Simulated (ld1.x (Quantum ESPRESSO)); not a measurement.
## Plane-wave convergence, TM potential for titanium

titanium (Ti), norm-conserving Troullier–Martins (Kleinman–Bylander form), made with ld1.x (Quantum ESPRESSO) 7.5 (LDA (PZ), scalar-relativistic). Core [Ne], reference 3s2 3p6 3d2 4s1.5 4p0.5. Waves: 3p (bound): rc 1.70 bohr; 3d (bound): rc 1.05 bohr; 3s (bound): rc 1.55 bohr. Local part: the s channel. Core correction: a·sin(br)/r model core inside 0.85 bohr.

Occupied shells without a wave of their own: 4p, 4s. They enter only through the test configuration that unscreens the potential, and ld1.x also counts them in the model core charge.

The pseudo-atom Hamiltonian at the reference potential is diagonalised in spherical Bessel functions j_l(qr) that vanish at 20 bohr, with q² up to the cutoff. All-electron valence levels (Ry): 3p -2.9011, 4p -0.1377, 3d -0.3747, 3s -4.6267, 4s -0.3681.

Question: How do the lowest levels (Ry) of each channel move with the cutoff, and are there ghosts?

Answer:

```tsv
cutoff (Ry)	p #1	p #2	d #1	d #2	s #1	s #2	s #3	f #1	f #2	Σ f·Δε (mRy)
8	-1.7945	-0.0768	0.0111	0.0819	-4.5160	-0.3668	-0.0144	0.0929	0.2081	7724.1
21	-2.7776	-0.1303	-0.0287	0.0583	-4.5928	-0.4034	-0.0199	0.0928	0.2081	1510.4
40	-2.8998	-0.1428	-0.0927	0.0468	-4.6248	-0.4052	-0.0201	0.0928	0.2081	576.7
70	-2.9009	-0.1431	-0.2406	0.0382	-4.6263	-0.4055	-0.0202	0.0928	0.2081	270.0
110	-2.9011	-0.1431	-0.3576	0.0352	-4.6267	-0.4056	-0.0202	0.0928	0.2081	34.1
200	-2.9011	-0.1431	-0.3746	0.0348	-4.6267	-0.4056	-0.0202	0.0928	0.2081	0.2
400	-2.9011	-0.1431	-0.3747	0.0348	-4.6267	-0.4056	-0.0202	0.0928	0.2081	0.0
```

Result: no extra level below or beside the all-electron valence levels (p, d, s, f tested); 10 mRy is reached at 140 Ry and 1 mRy at 160 Ry.

The potential misses its own reference levels by up to 0.5 eV. ld1.x takes every shell without a wave as core, so the model core holds the 4p, 4s electrons as well and exchange and correlation see them twice. This cancels in the reference configuration, but the file is broken for other ones, and its errors say nothing about a proper core correction. Its largest configuration-test error is -2079 meV.

Time and hardware: the run behind this took 2.3 s on one thread (processor not recorded).
